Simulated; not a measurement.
**Molecular dynamics of Cl$_{2}$FGeH**

input.yaml

```yaml
crystal:
  periodic: [false, false, false]
  atoms:
    - { symbol: Ge, position_ang: [0.01644, 0.022263, -0.056475] }
    - { symbol: F, position_ang: [0.069674, -0.059252, 1.745842] }
    - { symbol: Cl, position_ang: [2.029366, 0.009757, -0.679705] }
    - { symbol: Cl, position_ang: [-1.057004, 1.780929, -0.778518] }
    - { symbol: H, position_ang: [-0.722946, -1.271818, -0.450829] }
basis:
  gaussian: { orbitals: def2-SVP }
hamiltonian:
  xc: pbe
md:
  timestep: 0.25
  n_steps: 250
  ensemble: nvt_langevin
  temperature: 2000.0
  initial_velocities: maxwell_boltzmann
  seed: 654060
  friction: 0.005
```

Run as:

```bash
$ dft run input.yaml --threads 2 --pin off --max-ram 3072MiB --backend cpu --events-out ev --progress --plain --runs-dir out
```

It goes on from the last frame of an earlier run, with new velocities.

Output, in part (one step line in 3, the closing report, with atoms numbered from 0):

```
md step     0: t =     0.00 fs  T =  1600.0 K  F+E_penalty+E_count = -84261.25950169 eV  E_kin = 1.034080 eV  (25 SCF iters)
md step     3: t =     0.75 fs  T =  1553.9 K  F+E_penalty+E_count = -84261.26953835 eV  E_kin = 1.004271 eV  (26 SCF iters)
md step     6: t =     1.50 fs  T =  1762.6 K  F+E_penalty+E_count = -84261.26768788 eV  E_kin = 1.139199 eV  (26 SCF iters)
md step     9: t =     2.25 fs  T =  1648.1 K  F+E_penalty+E_count = -84261.25376857 eV  E_kin = 1.065146 eV  (25 SCF iters)
md step    12: t =     3.00 fs  T =  1731.8 K  F+E_penalty+E_count = -84261.22918896 eV  E_kin = 1.119234 eV  (25 SCF iters)
md step    15: t =     3.75 fs  T =  1678.0 K  F+E_penalty+E_count = -84261.19544006 eV  E_kin = 1.084513 eV  (26 SCF iters)
md step    18: t =     4.50 fs  T =  1690.5 K  F+E_penalty+E_count = -84261.15363070 eV  E_kin = 1.092577 eV  (26 SCF iters)
md step    21: t =     5.25 fs  T =  1535.6 K  F+E_penalty+E_count = -84261.11216272 eV  E_kin = 0.992475 eV  (26 SCF iters)
md step    24: t =     6.00 fs  T =  1654.9 K  F+E_penalty+E_count = -84261.06972911 eV  E_kin = 1.069567 eV  (26 SCF iters)
md step    27: t =     6.75 fs  T =  1763.7 K  F+E_penalty+E_count = -84261.02368371 eV  E_kin = 1.139893 eV  (26 SCF iters)
md step    30: t =     7.50 fs  T =  1680.8 K  F+E_penalty+E_count = -84260.98420049 eV  E_kin = 1.086322 eV  (26 SCF iters)
md step    33: t =     8.25 fs  T =  1642.3 K  F+E_penalty+E_count = -84260.94677174 eV  E_kin = 1.061396 eV  (26 SCF iters)
md step    36: t =     9.00 fs  T =  1634.9 K  F+E_penalty+E_count = -84260.90899846 eV  E_kin = 1.056627 eV  (26 SCF iters)
md step    39: t =     9.75 fs  T =  1632.0 K  F+E_penalty+E_count = -84260.87337454 eV  E_kin = 1.054760 eV  (25 SCF iters)
md step    42: t =    10.50 fs  T =  1557.0 K  F+E_penalty+E_count = -84260.83910290 eV  E_kin = 1.006295 eV  (26 SCF iters)
md step    45: t =    11.25 fs  T =  1500.8 K  F+E_penalty+E_count = -84260.80619545 eV  E_kin = 0.969998 eV  (25 SCF iters)
md step    48: t =    12.00 fs  T =  1368.1 K  F+E_penalty+E_count = -84260.77761789 eV  E_kin = 0.884202 eV  (25 SCF iters)
md step    51: t =    12.75 fs  T =  1429.6 K  F+E_penalty+E_count = -84260.75578476 eV  E_kin = 0.923938 eV  (26 SCF iters)
md step    54: t =    13.50 fs  T =  1257.1 K  F+E_penalty+E_count = -84260.74022790 eV  E_kin = 0.812470 eV  (26 SCF iters)
md step    57: t =    14.25 fs  T =  1200.2 K  F+E_penalty+E_count = -84260.73244630 eV  E_kin = 0.775663 eV  (27 SCF iters)
md step    60: t =    15.00 fs  T =  1188.7 K  F+E_penalty+E_count = -84260.73623461 eV  E_kin = 0.768245 eV  (26 SCF iters)
md step    63: t =    15.75 fs  T =  1361.3 K  F+E_penalty+E_count = -84260.75104784 eV  E_kin = 0.879810 eV  (25 SCF iters)
md step    66: t =    16.50 fs  T =  1291.3 K  F+E_penalty+E_count = -84260.77787784 eV  E_kin = 0.834598 eV  (25 SCF iters)
md step    69: t =    17.25 fs  T =  1376.3 K  F+E_penalty+E_count = -84260.81765621 eV  E_kin = 0.889521 eV  (26 SCF iters)
md step    72: t =    18.00 fs  T =  1487.3 K  F+E_penalty+E_count = -84260.86946410 eV  E_kin = 0.961249 eV  (26 SCF iters)
md step    75: t =    18.75 fs  T =  1540.9 K  F+E_penalty+E_count = -84260.92247404 eV  E_kin = 0.995880 eV  (26 SCF iters)
md step    78: t =    19.50 fs  T =  1575.3 K  F+E_penalty+E_count = -84260.97068992 eV  E_kin = 1.018117 eV  (25 SCF iters)
md step    81: t =    20.25 fs  T =  1615.7 K  F+E_penalty+E_count = -84261.00494974 eV  E_kin = 1.044223 eV  (25 SCF iters)
md step    84: t =    21.00 fs  T =  1604.2 K  F+E_penalty+E_count = -84261.02407154 eV  E_kin = 1.036801 eV  (26 SCF iters)
md step    87: t =    21.75 fs  T =  1627.2 K  F+E_penalty+E_count = -84261.02827128 eV  E_kin = 1.051673 eV  (26 SCF iters)
md step    90: t =    22.50 fs  T =  1615.3 K  F+E_penalty+E_count = -84261.01932117 eV  E_kin = 1.043982 eV  (26 SCF iters)
md step    93: t =    23.25 fs  T =  1586.1 K  F+E_penalty+E_count = -84261.00032009 eV  E_kin = 1.025082 eV  (26 SCF iters)
md step    96: t =    24.00 fs  T =  1529.8 K  F+E_penalty+E_count = -84260.97278736 eV  E_kin = 0.988686 eV  (26 SCF iters)
md step    99: t =    24.75 fs  T =  1512.0 K  F+E_penalty+E_count = -84260.94182717 eV  E_kin = 0.977205 eV  (26 SCF iters)
md step   102: t =    25.50 fs  T =  1355.8 K  F+E_penalty+E_count = -84260.90945116 eV  E_kin = 0.876266 eV  (25 SCF iters)
md step   105: t =    26.25 fs  T =  1413.0 K  F+E_penalty+E_count = -84260.88090140 eV  E_kin = 0.913219 eV  (26 SCF iters)
md step   108: t =    27.00 fs  T =  1447.3 K  F+E_penalty+E_count = -84260.86147736 eV  E_kin = 0.935395 eV  (26 SCF iters)
md step   111: t =    27.75 fs  T =  1275.5 K  F+E_penalty+E_count = -84260.84574743 eV  E_kin = 0.824380 eV  (26 SCF iters)
md step   114: t =    28.50 fs  T =  1156.2 K  F+E_penalty+E_count = -84260.82978320 eV  E_kin = 0.747231 eV  (26 SCF iters)
md step   117: t =    29.25 fs  T =  1061.0 K  F+E_penalty+E_count = -84260.81325757 eV  E_kin = 0.685708 eV  (26 SCF iters)
md step   120: t =    30.00 fs  T =  1027.0 K  F+E_penalty+E_count = -84260.79086365 eV  E_kin = 0.663769 eV  (26 SCF iters)
md step   123: t =    30.75 fs  T =   997.9 K  F+E_penalty+E_count = -84260.75541233 eV  E_kin = 0.644932 eV  (25 SCF iters)
md step   126: t =    31.50 fs  T =   903.4 K  F+E_penalty+E_count = -84260.70315027 eV  E_kin = 0.583849 eV  (26 SCF iters)
md step   129: t =    32.25 fs  T =   772.9 K  F+E_penalty+E_count = -84260.64622304 eV  E_kin = 0.499530 eV  (27 SCF iters)
md step   132: t =    33.00 fs  T =   737.8 K  F+E_penalty+E_count = -84260.59273717 eV  E_kin = 0.476854 eV  (27 SCF iters)
md step   135: t =    33.75 fs  T =   637.7 K  F+E_penalty+E_count = -84260.55600379 eV  E_kin = 0.412170 eV  (23 SCF iters)
md step   138: t =    34.50 fs  T =   626.9 K  F+E_penalty+E_count = -84260.54196593 eV  E_kin = 0.405161 eV  (20 SCF iters)
md step   141: t =    35.25 fs  T =   657.7 K  F+E_penalty+E_count = -84260.54464443 eV  E_kin = 0.425065 eV  (26 SCF iters)
md step   144: t =    36.00 fs  T =   684.5 K  F+E_penalty+E_count = -84260.55290254 eV  E_kin = 0.442393 eV  (26 SCF iters)
md step   147: t =    36.75 fs  T =   756.4 K  F+E_penalty+E_count = -84260.55501064 eV  E_kin = 0.488880 eV  (26 SCF iters)
md step   150: t =    37.50 fs  T =   775.8 K  F+E_penalty+E_count = -84260.54654913 eV  E_kin = 0.501370 eV  (27 SCF iters)
md step   153: t =    38.25 fs  T =   791.6 K  F+E_penalty+E_count = -84260.52610350 eV  E_kin = 0.511630 eV  (27 SCF iters)
md step   156: t =    39.00 fs  T =   774.9 K  F+E_penalty+E_count = -84260.49771569 eV  E_kin = 0.500809 eV  (27 SCF iters)
md step   159: t =    39.75 fs  T =   725.7 K  F+E_penalty+E_count = -84260.46875639 eV  E_kin = 0.469015 eV  (27 SCF iters)
md step   162: t =    40.50 fs  T =   717.3 K  F+E_penalty+E_count = -84260.45196761 eV  E_kin = 0.463594 eV  (22 SCF iters)
md step   165: t =    41.25 fs  T =   739.8 K  F+E_penalty+E_count = -84260.44127199 eV  E_kin = 0.478119 eV  (23 SCF iters)
md step   168: t =    42.00 fs  T =   703.3 K  F+E_penalty+E_count = -84260.43927434 eV  E_kin = 0.454519 eV  (23 SCF iters)
md step   171: t =    42.75 fs  T =   688.7 K  F+E_penalty+E_count = -84260.44511892 eV  E_kin = 0.445119 eV  (20 SCF iters)
md step   174: t =    43.50 fs  T =   792.5 K  F+E_penalty+E_count = -84260.46193386 eV  E_kin = 0.512164 eV  (22 SCF iters)
md step   177: t =    44.25 fs  T =   900.5 K  F+E_penalty+E_count = -84260.48923909 eV  E_kin = 0.581991 eV  (27 SCF iters)
md step   180: t =    45.00 fs  T =   964.5 K  F+E_penalty+E_count = -84260.52711796 eV  E_kin = 0.623357 eV  (27 SCF iters)
md step   183: t =    45.75 fs  T =  1071.4 K  F+E_penalty+E_count = -84260.56786413 eV  E_kin = 0.692447 eV  (27 SCF iters)
md step   186: t =    46.50 fs  T =  1115.6 K  F+E_penalty+E_count = -84260.60300503 eV  E_kin = 0.721013 eV  (26 SCF iters)
md step   189: t =    47.25 fs  T =  1140.7 K  F+E_penalty+E_count = -84260.61694142 eV  E_kin = 0.737253 eV  (25 SCF iters)
md step   192: t =    48.00 fs  T =  1126.4 K  F+E_penalty+E_count = -84260.61013204 eV  E_kin = 0.727967 eV  (25 SCF iters)
md step   195: t =    48.75 fs  T =  1070.1 K  F+E_penalty+E_count = -84260.59334131 eV  E_kin = 0.691581 eV  (25 SCF iters)
md step   198: t =    49.50 fs  T =  1074.6 K  F+E_penalty+E_count = -84260.58204315 eV  E_kin = 0.694524 eV  (26 SCF iters)
md step   201: t =    50.25 fs  T =   988.6 K  F+E_penalty+E_count = -84260.58349545 eV  E_kin = 0.638904 eV  (26 SCF iters)
md step   204: t =    51.00 fs  T =  1075.5 K  F+E_penalty+E_count = -84260.60191243 eV  E_kin = 0.695066 eV  (26 SCF iters)
md step   207: t =    51.75 fs  T =  1042.8 K  F+E_penalty+E_count = -84260.62739482 eV  E_kin = 0.673992 eV  (25 SCF iters)
md step   210: t =    52.50 fs  T =   999.4 K  F+E_penalty+E_count = -84260.64451919 eV  E_kin = 0.645901 eV  (25 SCF iters)
md step   213: t =    53.25 fs  T =   899.2 K  F+E_penalty+E_count = -84260.64398404 eV  E_kin = 0.581184 eV  (26 SCF iters)
md step   216: t =    54.00 fs  T =   894.3 K  F+E_penalty+E_count = -84260.62748854 eV  E_kin = 0.577958 eV  (26 SCF iters)
md step   219: t =    54.75 fs  T =   821.1 K  F+E_penalty+E_count = -84260.59991853 eV  E_kin = 0.530671 eV  (26 SCF iters)
md step   222: t =    55.50 fs  T =   856.3 K  F+E_penalty+E_count = -84260.57274675 eV  E_kin = 0.553412 eV  (26 SCF iters)
md step   225: t =    56.25 fs  T =   802.5 K  F+E_penalty+E_count = -84260.54595046 eV  E_kin = 0.518626 eV  (27 SCF iters)
md step   228: t =    57.00 fs  T =   802.1 K  F+E_penalty+E_count = -84260.53467943 eV  E_kin = 0.518421 eV  (22 SCF iters)
md step   231: t =    57.75 fs  T =   831.6 K  F+E_penalty+E_count = -84260.54103773 eV  E_kin = 0.537435 eV  (22 SCF iters)
md step   234: t =    58.50 fs  T =   852.8 K  F+E_penalty+E_count = -84260.56159073 eV  E_kin = 0.551196 eV  (27 SCF iters)
md step   237: t =    59.25 fs  T =   852.5 K  F+E_penalty+E_count = -84260.59360372 eV  E_kin = 0.550943 eV  (27 SCF iters)
md step   240: t =    60.00 fs  T =   948.4 K  F+E_penalty+E_count = -84260.63078103 eV  E_kin = 0.612947 eV  (27 SCF iters)
md step   243: t =    60.75 fs  T =   938.0 K  F+E_penalty+E_count = -84260.65673864 eV  E_kin = 0.606220 eV  (26 SCF iters)
md step   246: t =    61.50 fs  T =   986.6 K  F+E_penalty+E_count = -84260.65799256 eV  E_kin = 0.637616 eV  (26 SCF iters)
md step   249: t =    62.25 fs  T =   943.3 K  F+E_penalty+E_count = -84260.63977124 eV  E_kin = 0.609647 eV  (26 SCF iters)
md step   250: t =    62.50 fs  T =   921.9 K  F+E_penalty+E_count = -84260.63106059 eV  E_kin = 0.595853 eV  (26 SCF iters)
Total energy: -84260.63108809 eV, -3096.5210785803 hartree
Atom 0 at    -0.093712     0.081863    -0.165285 Å, force    -0.710666     2.525001    -1.064073 eV/Å
Atom 1 at    -0.559487     0.379220     1.435032 Å, force     0.235725    -0.770165     2.120911 eV/Å
Atom 2 at     2.009536     0.073066    -0.519655 Å, force     0.423713     0.436024     0.132882 eV/Å
Atom 3 at    -1.363767     1.934620    -0.620904 Å, force     0.934678    -1.010334    -0.739450 eV/Å
Atom 4 at    -0.407524    -1.198724    -0.811424 Å, force    -0.883450    -1.180526    -0.450270 eV/Å
Dipole moment:     0.094061    -0.455847    -0.195918 e Å
```

All steps were run. The mean temperature of the second half is 57 % below the set value. A run of 0.062 ps of so small a system gives no equilibrium averages.

The same pairs are bonded in the first frame and the last. Pairs count as bonded within 1.25 times the sum of covalent radii (0.12 Å more for H–H).

Last frame:

```xyz
5
Properties=species:S:1:pos:R:3
Ge -0.094 0.082 -0.165
F -0.559 0.379 1.435
Cl 2.010 0.073 -0.520
Cl -1.364 1.935 -0.621
H -0.407 -1.199 -0.811
```

Time of the run: 4.6 min on 2 threads of Arm Neoverse V1, on a shared host, peak memory 0.12 GiB.
